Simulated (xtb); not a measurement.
xtb input (GFN2-xTB):

```bash
xtb mol.xyz --gfn 2 --sp --chrg 1 --uhf 0
```
mol.xyz:
```
12

C     -0.90460423    -0.84732698     0.11065920
C     -1.06018108     0.61470875    -0.21602431
C      0.15747036     0.12761119     0.49611742
N      1.44757121     0.09578820    -0.26068901
H     -0.71084687    -1.52651156    -0.71038905
H     -1.48809910    -1.27667292     0.91219987
H     -1.75324154     1.21500696     0.35544829
H     -0.96997087     0.90861000    -1.25450300
H      0.33551045     0.37797384     1.53179942
H      1.91776843     1.00575094    -0.23487798
H      2.08906113    -0.60397470     0.12480599
H      1.29070966    -0.14065778    -1.24417437
```

End of the output:

```
         :::::::::::::::::::::::::::::::::::::::::::::::::::::
         ::                     SUMMARY                     ::
         :::::::::::::::::::::::::::::::::::::::::::::::::::::
         :: total energy             -12.951243702975 Eh    ::
         :: gradient norm              0.014806941699 Eh/a0 ::
         :: HOMO-LUMO gap              9.375883292497 eV    ::
         ::.................................................::
         :: SCC energy               -13.149865205906 Eh    ::
         :: -> isotropic ES            0.111260882898 Eh    ::
         :: -> anisotropic ES         -0.009561272527 Eh    ::
         :: -> anisotropic XC          0.010614647482 Eh    ::
         :: -> dispersion             -0.004169799584 Eh    ::
         :: repulsion energy           0.198621502932 Eh    ::
         :: add. restraining           0.000000000000 Eh    ::
         :: total charge               1.000000000000 e     ::
         :::::::::::::::::::::::::::::::::::::::::::::::::::::

           -------------------------------------------------
          |                Property Printout                |
           -------------------------------------------------

    * Orbital Energies and Occupations

         #    Occupation            Energy/Eh            Energy/eV
      -------------------------------------------------------------
         1        2.0000           -0.9023538             -24.5543
         2        2.0000           -0.8580567             -23.3489
         3        2.0000           -0.8186043             -22.2754
         4        2.0000           -0.8075804             -21.9754
         5        2.0000           -0.7982019             -21.7202
         6        2.0000           -0.7421544             -20.1950
         7        2.0000           -0.7330748             -19.9480
         8        2.0000           -0.6878737             -18.7180
         9        2.0000           -0.6619343             -18.0122
        10        2.0000           -0.6251612             -17.0115
        11        2.0000           -0.6164717             -16.7751
        12        2.0000           -0.6123418             -16.6627 (HOMO)
        13                         -0.2677844              -7.2868 (LUMO)
        14                         -0.2479633              -6.7474
        15                         -0.1627671              -4.4291
        16                         -0.1003658              -2.7311
        17                         -0.0804501              -2.1892
        18                         -0.0736845              -2.0051
        19                         -0.0438274              -1.1926
        20                          0.0062721               0.1707
        21                          0.0885277               2.4090
        22                          0.1124616               3.0602
        23                          0.1496985               4.0735
        24                          0.1771784               4.8213
      -------------------------------------------------------------
                  HL-Gap            0.3445574 Eh            9.3759 eV
             Fermi-level           -0.4400631 Eh          -11.9747 eV

     #   Z          covCN         q      C6AA      α(0)
     1   6 C        3.805    -0.077    21.973     6.673
     2   6 C        3.805    -0.077    21.973     6.673
     3   6 C        3.784     0.014    20.356     6.427
     4   7 N        3.483    -0.129    23.797     7.245
     5   1 H        0.925     0.078     1.995     2.209
     6   1 H        0.926     0.098     1.803     2.100
     7   1 H        0.926     0.098     1.803     2.100
     8   1 H        0.925     0.078     1.995     2.209
     9   1 H        0.926     0.101     1.775     2.083
    10   1 H        0.859     0.271     0.807     1.407
    11   1 H        0.859     0.271     0.807     1.407
    12   1 H        0.859     0.274     0.796     1.397

 Mol. C6AA /au·bohr⁶  :        798.268932
 Mol. C8AA /au·bohr⁸  :      17047.092158
 Mol. α(0) /au        :         41.930304

Wiberg/Mayer (AO) data.
largest (>0.10) Wiberg bond orders for each atom

 ---------------------------------------------------------------------------
     #   Z sym  total        # sym  WBO       # sym  WBO       # sym  WBO
 ---------------------------------------------------------------------------
     1   6 C    3.932 --     2 C    0.985     3 C    0.980     5 H    0.972
                             6 H    0.969
     2   6 C    3.932 --     1 C    0.985     3 C    0.980     8 H    0.972
                             7 H    0.969
     3   6 C    3.842 --     2 C    0.980     1 C    0.980     9 H    0.960
                             4 N    0.909
     4   7 N    3.672 --    10 H    0.910    11 H    0.910     3 C    0.909
                            12 H    0.906
     5   1 H    0.994 --     1 C    0.972
     6   1 H    0.990 --     1 C    0.969
     7   1 H    0.990 --     2 C    0.969
     8   1 H    0.994 --     2 C    0.972
     9   1 H    0.990 --     3 C    0.960
    10   1 H    0.927 --     4 N    0.910
    11   1 H    0.927 --     4 N    0.910
    12   1 H    0.925 --     4 N    0.906
 ---------------------------------------------------------------------------

Topologies differ in total number of bonds
Writing topology from bond orders to xtbtopo.mol

molecular dipole:
                 x           y           z       tot (Debye)
 q only:        1.872       0.116      -0.372
   full:        2.172       0.128      -0.461       5.653
molecular quadrupole (traceless):
                xx          xy          yy          xz          yz          zz
 q only:        7.013       0.593      -3.691      -2.457      -0.174      -3.322
  q+dip:        6.411       0.471      -4.322      -3.050       0.196      -2.089
   full:        6.961       0.537      -4.319      -3.003       0.072      -2.642

           -------------------------------------------------
          | TOTAL ENERGY              -12.951243702975 Eh   |
          | GRADIENT NORM               0.014806941699 Eh/α |
          | HOMO-LUMO GAP               9.375883292497 eV   |
           -------------------------------------------------

------------------------------------------------------------------------
------------------------------------------------------------------------
 total:
Note: The following floating-point exceptions are signalling: IEEE_UNDERFLOW_FLAG IEEE_DENORMAL
normal termination of xtb
 SCF:
```

It need not be the lowest isomer of its formula.
